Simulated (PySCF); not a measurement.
Isomers of C5H9FO, one conformer each; single-point electronic energies without zero-point terms and without any empirical dispersion term.

All values: PBE0/def2-SVPD (PySCF, non-relativistic), each on one gas-phase PBE0-D3(BJ)/def2-SVP geometry that isn't relaxed in the solvent. The solvent is an IEF-PCM continuum (cavity from Bondi-type radii × 1.2). The model holds no explicit solvent molecules, cavitation or dispersion.

```tsv
isomer	relative energy, gas (kJ/mol)	dipole (D)
`CC(C)(C)C(=O)F`	0.0	3.09
`C=CCO[C@@H](C)F`	141.8	1.45
```

Question: How do the relative energies look in chloroform (ε = 4.711)?

Answer: 
| isomer | relative energy, solvent (kJ/mol) | E(solvent) − E(gas) (kJ/mol) | dipole in solvent (D) |
| --- | --- | --- | --- |
| `CC(C)(C)C(=O)F` | 0.0 | -13.1 | 3.69 |
| `C=CCO[C@@H](C)F` | 141.0 | -13.9 | 1.80 |

The order is unchanged. Conformers: `[CH2:1]=[CH:2][CH2:3][O:4][C@@H:5]([CH3:6])[F:7]` with C1–C2–C3–O4 130°, C2–C3–O4–C5 171°, C3–O4–C5–C6 173°. `C=CCO[C@@H](C)F` gains most from the continuum, while `CC(C)(C)C(=O)F` has the largest gas-phase dipole. The gains span 0.8 kJ/mol, the gas-phase energies 141.8 kJ/mol.

Cost: 4 timed runs behind this (TDDFT PBE0/def2-SVPD; inputs of 16 atoms) took 25 to 33 s of wall time each, on one thread of Arm Neoverse V2 (where recorded). Some hosts were shared, so the times are rough.
